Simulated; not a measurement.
Bh4+, 103 electrons, occupied as [Xe] 4f14 5d10 5f14 6s1 6p6 6d4 (not the ground configuration). Method: scalar-relativistic Kohn-Sham, LDA (Slater exchange, Perdew-Wang correlation), spin-unpolarised, spherical densities, point nucleus; computed with a radial shooting solver on a logarithmic mesh with Libxc functionals.

Normalised radial functions P(r) = r R(r), r in bohr:

| r | 5s | 5p | 5f |
|---|---|---|---|
| 0.002103 | 0.3511 | 0.0342 | 0.0000 |
| 0.002827 | 0.3725 | 0.0530 | 0.0000 |
| 0.0038 | 0.3738 | 0.0816 | 0.0000 |
| 0.005151 | 0.3409 | 0.1250 | 0.0000 |
| 0.006925 | 0.2608 | 0.1850 | 0.0001 |
| 0.00931 | 0.1212 | 0.2647 | 0.0003 |
| 0.01262 | -0.0836 | 0.3627 | 0.0009 |
| 0.01696 | -0.3133 | 0.4555 | 0.0026 |
| 0.02281 | -0.4985 | 0.5047 | 0.0071 |
| 0.03091 | -0.5178 | 0.4410 | 0.0190 |
| 0.04156 | -0.2576 | 0.2012 | 0.0466 |
| 0.05588 | 0.2504 | -0.2067 | 0.1056 |
| 0.07573 | 0.7105 | -0.6092 | 0.2204 |
| 0.1018 | 0.5974 | -0.6237 | 0.3941 |
| 0.1369 | -0.2219 | -0.0367 | 0.5891 |
| 0.1855 | -1.0203 | 0.7858 | 0.6794 |
| 0.2494 | -0.6385 | 0.8526 | 0.4815 |
| 0.3353 | 0.7766 | -0.1854 | -0.0636 |
| 0.4545 | 1.7321 | -1.3894 | -0.7649 |
| 0.611 | 1.3597 | -1.5267 | -1.1855 |
| 0.8215 | 0.5457 | -0.8513 | -1.1411 |
| 1.113 | 0.1060 | -0.2494 | -0.7752 |
| 1.497 | 0.0098 | -0.0386 | -0.3918 |
| 2.012 | 0.0003 | -0.0027 | -0.1427 |
| 2.727 | 0.0000 | -0.0001 | -0.0330 |
| 3.667 | 0.0000 | 0.0000 | -0.0045 |
| 4.93 | 0.0000 | 0.0000 | -0.0003 |

5s: eigenvalue -659.27 eV, 4 radial nodes at r = 0.0112, 0.0488, 0.128, 0.288 bohr, <r> = 0.495 bohr, 90 % of the charge inside 0.696 bohr. 5p: eigenvalue -437.54 eV, 3 radial nodes at r = 0.0486, 0.139, 0.322 bohr, <r> = 0.569 bohr, 90 % of the charge inside 0.807 bohr. 5f: eigenvalue -82.929 eV, 1 radial node at r = 0.326 bohr, <r> = 0.820 bohr, 90 % of the charge inside 1.25 bohr.

Cost: the calculation behind this took 0.27 s of wall time on one thread (processor not recorded).
